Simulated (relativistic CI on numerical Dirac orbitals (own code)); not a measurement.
Computed by Dirac-Coulomb-Breit CI, KLI orbitals optimised for each configuration, model QED, unscaled Slater integrals (own radial code, finite nucleus).

CI space: 1s2, 1s 2s, 1s 2p, 1s 3s, 1s 3p, 1s 3d, 1s 4s, 1s 4p, 1s 4d, 1s 4f, 1s 5s, 1s 5p, 1s 5d, 1s 5f, 1s 5g, 1s 6s, 1s 6p, 1s 6d, 2s2. Levels of other configurations are missing.

At this charge energies of transitions that change n are usually good to better than 1 %, and those within a shell (Δn = 0) to a few per cent.

Outline of the computed level scheme of Db CIV. Lowest level of each configuration: 1s2 1S_0 at 0 eV; 1s 2s 3S_1 at 131594 eV; 1s 2p 3P°_1 at 131710 eV; 1s 3s 3S_1 at 158723 eV; 1s 3p 3P°_1 at 158747 eV; 1s 3d 3D_2 at 161307 eV; 1s 4s 3S_1 at 167797 eV; 1s 4p 3P°_1 at 167806 eV; 1s 4d 3D_2 at 168866 eV.

Some strong electric-dipole decays among the lowest 27 levels: 1s 2p 1P°_1 → 1s2 1S_0 (8.1e+16 s⁻¹); 1s 2p 3P°_1 → 1s2 1S_0 (5.2e+16 s⁻¹); 1s 3p 1P°_1 → 1s2 1S_0 (2.4e+16 s⁻¹); 1s 3p 3P°_1 → 1s2 1S_0 (1.1e+16 s⁻¹); 1s 4p 1P°_1 → 1s2 1S_0 (1.0e+16 s⁻¹); 1s 3d 3D_2 → 1s 2p 3P°_1 (7.9e+15 s⁻¹); 1s 3d 3D_3 → 1s 2p 3P°_2 (7.4e+15 s⁻¹); 1s 3d 1D_2 → 1s 2p 1P°_1 (6.6e+15 s⁻¹).

LS names give the leading component of a level, which can be under half, so a name can repeat, a term be missing and a line seem to break the LS rules.

Timing: a run of the calculation behind this took 2.7 s of wall time on one thread (processor not recorded).
